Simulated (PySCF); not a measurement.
[FeCp(C6H5Cl)]+, [C$_{11}$H$_{10}$ClFe]+, charge +1

Geometry:
```csv
atom,x (Å),y (Å),z (Å)
Fe1,0.023,-0.040,0.080
C2,-0.783,-0.932,1.803
C3,-1.105,0.444,1.784
C4,0.102,1.176,1.792
C5,1.172,0.252,1.815
C6,0.625,-1.051,1.827
H7,-1.485,-1.744,1.830
H8,-2.095,0.861,1.788
H9,0.191,2.246,1.803
H10,2.217,0.498,1.853
H11,1.180,-1.969,1.874
C12,-0.702,1.184,-1.552
Cl13,-1.583,2.649,-1.512
C14,-1.381,-0.051,-1.527
C15,-0.656,-1.254,-1.526
C16,0.749,-1.232,-1.523
C17,1.429,-0.001,-1.514
C18,0.707,1.204,-1.515
H19,-2.459,-0.064,-1.526
H20,-1.183,-2.194,-1.524
H21,1.305,-2.156,-1.521
H22,2.506,0.023,-1.502
H23,1.225,2.150,-1.505
```

Total charge +1.

The calculation used GIAO KT3/def2-SVP (def2-TZVP on Fe) magnetisability, rotational g tensor and spin-rotation constants, non-relativistic, gas phase in PySCF 2.14.0. Geometry: GFN2-xTB.

For an ion the centre-of-mass motion in the field is neglected.

(1) Give the nuclear spin-rotation constants along the inertial axes (H = +C I·J) beside the isotropic shieldings.

Results:

(1) Rotational constants 1.1156, 0.6900, 0.5657 GHz. A star marks the isotopologue with that one atom substituted, in its own axes.
```tsv
atom	isotope	Caa (kHz)	Cbb (kHz)	Ccc (kHz)	mean (kHz)	σ (ppm)
H7	1H	-0.125	-0.086	0.025	-0.062	27.2
H8	1H	-0.090	-0.030	-0.039	-0.053	27.2
H9	1H	-0.089	-0.029	-0.040	-0.053	27.2
H10	1H	-0.125	-0.086	0.026	-0.062	27.1
H11	1H	-0.020	-0.030	-0.076	-0.042	27.4
Cl13	35Cl	0.255	0.142	0.188	0.195	713.0
H19	1H	-0.107	-0.072	0.016	-0.054	25.9
H20	1H	-0.117	-0.062	0.012	-0.056	26.1
H21	1H	-0.049	0.000	-0.075	-0.041	26.3
H22	1H	-0.117	-0.062	0.012	-0.056	26.1
H23	1H	-0.107	-0.072	0.016	-0.054	25.9
Fe1	57Fe*	0.852	0.644	0.865	0.787	-3405.5
C2	13C*	0.210	0.118	0.165	0.164	116.3
C12	13C*	0.310	0.150	0.179	0.213	80.8
C14	13C*	0.225	0.125	0.173	0.174	108.3
C15	13C*	0.169	0.148	0.174	0.164	111.3
C16	13C*	0.169	0.179	0.141	0.163	114.0
```
For the geometry as given, no vibrational averaging.

The PySCF run behind this (23 atoms in its input) needed 10 min of wall time on one thread of Arm Neoverse N1, with a peak memory of 1.8 GiB. The host was shared with other jobs.
